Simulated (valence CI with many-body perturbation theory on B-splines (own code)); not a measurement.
**Ra49+: calculated level list**

Computed by configuration interaction combined with many-body perturbation theory (CI+MBPT): three valence electrons over a frozen Dirac-Fock core [Kr], radial functions for each j: 7 s, 7 p, 8 d, 6 f, 4 g, 1 h, with the one-electron correlation potential Σ1 (screened to all orders), the two-electron term Σ2, the three-electron term Σ3, Breit, model QED; selected single and double excitations, second order for the rest, scaled by the run's own slope (own B-spline code, finite nucleus).

The last digits are not significant, and no measured levels were compared; by estimate large intervals hold to a few tenths of a per cent, small ones and those within an open d or f shell to about a per cent. The list stops below the first excitations out of the core.

Levels 1 to 19 of 19, with energies above the lowest level, (4d3/2^3) J=3/2. "Leading %" is the weight of the configuration and term that name the level; weights of strongly mixed levels are sums over their largest components and can fall short. In the jj column 3d3/2^4 stands for four electrons in 3d with j = 3/2.

| No. | Configuration | Term | J | E (cm⁻¹) | Leading % | g | Leading jj | Second component |
| --- | --- | --- | --- | --- | --- | --- | --- | --- |
| 1 | 4d3 | 4F | 3/2 | 0 | 42 | 0.740 | 4d3/2^3 (99 %) | 41 % 4d3 2D |
| 2 | 4d3 | 4F | 5/2 | 341320 | 80 | 1.059 | 4d3/2^2 4d5/2 (99 %) | 18 % 4d3 2D |
| 3 | 4d3 | 4P | 3/2 | 363820 | 38 | 1.165 | 4d3/2^2 4d5/2 (99 %) | 33 % 4d3 4F |
| 4 | 4d3 | 2H | 9/2 | 384240 | 48 | 1.031 | 4d3/2^2 4d5/2 (100 %) | 41 % 4d3 2G |
| 5 | 4d3 | 2G | 7/2 | 384470 | 50 | 1.036 | 4d3/2^2 4d5/2 (98 %) | 28 % 4d3 4F |
| 6 | 4d3 | 4P | 1/2 | 386170 | 57 | 1.797 | 4d3/2^2 4d5/2 (100 %) | 43 % 4d3 2P |
| 7 | 4d3 | 2D | 5/2 | 479820 | 48 | 1.221 | 4d3/2^2 4d5/2 (98 %) | 28 % 4d3 4P |
| 8 | 4d3 | 4F | 7/2 | 718390 | 70 | 1.132 | 4d3/2 4d5/2^2 (99 %) | 28 % 4d3 2G |
| 9 | 4d3 | 4F | 9/2 | 739580 | 49 | 1.133 | 4d3/2 4d5/2^2 (99 %) | 40 % 4d3 2H |
| 10 | 4d3 | 4P | 3/2 | 756150 | 40 | 1.105 | 4d3/2 4d5/2^2 (100 %) | 37 % 4d3 2D |
| 11 | 4d3 | 2P | 1/2 | 768530 | 57 | 1.526 | 4d3/2 4d5/2^2 (100 %) | 43 % 4d3 4P |
| 12 | 4d3 | 4P | 5/2 | 770930 | 45 | 1.319 | 4d3/2 4d5/2^2 (98 %) | 33 % 4d3 2D |
| 13 | 4d3 | 2H | 11/2 | 778080 | 100 | 1.084 | 4d3/2 4d5/2^2 (100 %) |  |
| 14 | 4d3 | 2D | 5/2 | 810210 | 43 | 1.083 | 4d3/2 4d5/2^2 (99 %) | 43 % 4d3 2F |
| 15 | 4d3 | 2F | 7/2 | 811180 | 76 | 1.082 | 4d3/2 4d5/2^2 (99 %) | 22 % 4d3 2G |
| 16 | 4d3 | 2D | 3/2 | 891640 | 82 | 0.864 | 4d3/2 4d5/2^2 (98 %) | 13 % 4d3 2P |
| 17 | 4d3 | 2G | 9/2 | 1116000 | 48 | 1.171 | 4d5/2^3 (99 %) | 40 % 4d3 4F |
| 18 | 4d3 | 2P | 3/2 | 1167400 | 44 | 1.158 | 4d5/2^3 (98 %) | 39 % 4d3 2D |
| 19 | 4d3 | 2D | 5/2 | 1208400 | 58 | 1.172 | 4d5/2^3 (98 %) | 22 % 4d3 2F |

The ionisation energy to 4d2 3F_2 of the next ion comes out as 2733 eV (NIST: 2731 ± 4 eV (theoretical)). All 19 levels together are meant to be complete up to 1366400 cm⁻¹.

Time and hardware: the run behind this took 41 s of wall time on one thread of Intel Xeon at 2.3 GHz. The host was shared, so the time is rough.
